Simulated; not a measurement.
Consider the formal exchange of groups at a C–O bond: `BOC(=C)N` + `[CH3][GaH2]` → `C=[C](N)[GaH][CH3]` + `BO`.

Calculated with an electronic-structure code (gas phase, PBE0-D4/def2-TZVP geometries, no zero-point term in ΔE). CCSD(T)/CBS is the MP2 limit (def2-TZVPP, def2-QZVPP) plus CCSD(T) − MP2 in def2-TZVPP, frozen cores. This one scheme is used for every species. DFT in def2-TZVPP. For Ga outer-core shells are correlated without core-valence functions, which leaves a few kJ/mol of doubt a bond. Scalar relativity is left out up to krypton. One conformer a species, not always the lowest.

`BOC(=C)N`:

Cartesian coordinates in Å:
```
B 0.020 -1.883 -0.542
O -0.504 -0.914 0.233
C -0.135 0.403 0.299
C -0.886 1.224 1.031
N 1.041 0.724 -0.344
H -0.462 -2.968 -0.414
H 0.901 -1.675 -1.329
H -0.652 2.277 1.100
H -1.728 0.832 1.581
H 1.188 0.265 -1.229
H 1.217 1.715 -0.387
```

`[CH3][GaH2]`:

```xyz
7

C     0.158   -0.689    0.564
Ga   -0.206    0.822   -0.640
H     1.072   -1.195    0.231
H     0.311   -0.372    1.596
H    -0.645   -1.428    0.529
H    -0.867    0.569   -2.046
H     0.176    2.294   -0.234
```

`C=[C](N)[GaH][CH3]`:

Cartesian coordinates in Å:
```
C -1.173 -0.305 1.226
C -0.751 0.656 0.386
N -1.287 1.929 0.362
Ga 0.741 0.229 -0.820
C 1.699 -1.478 -0.690
H -0.686 -1.270 1.255
H -2.004 -0.157 1.915
H -2.185 2.064 0.802
H -1.168 2.462 -0.481
H 1.116 1.306 -1.915
H 1.335 -2.100 0.128
H 2.767 -1.296 -0.541
H 1.598 -2.037 -1.625
```

`BO`:

Z-matrix (Å, degrees):
```
B
O 1 1.348
H 1 1.196 2 116.8
H 1 1.202 2 120.7 3 -180.0
H 2 0.961 1 113.5 3 180.0
```

| species | r2SCAN energy (Eh) |
| --- | --- |
| `BOC(=C)N` | -234.61223 |
| `[CH3][GaH2]` | -1965.92184 |
| `C=[C](N)[GaH][CH3]` | -2098.66298 |
| `BO` | -101.89093 |

Problem. Work out ΔE.

Solution. ΔE = (-2098.66298) + (-101.89093) − (-234.61223) − (-1965.92184) = -0.01984 Eh = -52.1 kJ/mol. CCSD(T)/CBS gives -68.8 kJ/mol.

Largest T1 diagnostic among the species: 0.014.

In def2-TZVPP, CCSD(T) changes the Hartree–Fock value by −20.0 kJ/mol (the triples alone add −2.0 kJ/mol) and MP2 changes it by −27.8 kJ/mol. The D4 term adds −3.7 kJ/mol with B3LYP and −2.2 kJ/mol with PBE0; it sums over pairs of atoms, weighted by their polarisabilities, and B3LYP, whose exchange is more repulsive, gets the larger term.

B3LYP here is the variant with VWN-RPA as its local correlation; programs differ in this.

Wall times of runs on species here (5 to 13 atoms): PBE0-D4/def2-TZVPP single point (4 runs), 0.65 to 3.6 s each on 2 to 4 threads, plus one NVIDIA H100 GPU for one of the runs; CCSD(T)/def2-TZVPP single point (4 runs), 2.5 s to 1.7 min each on 2 to 4 threads, plus one NVIDIA H100 GPU for one of the runs; PBE0-D4/def2-TZVP relaxation (4 runs), 3.9 to 38 s each on 2 to 4 threads, plus one NVIDIA H100 GPU for one of the runs; CCSD(T)/def2-QZVPP single point, 37 s on 2 threads. They ran on AMD EPYC 7R13 or Arm Neoverse V1 (where recorded). Some hosts and some GPUs were shared, and the program was a development build.
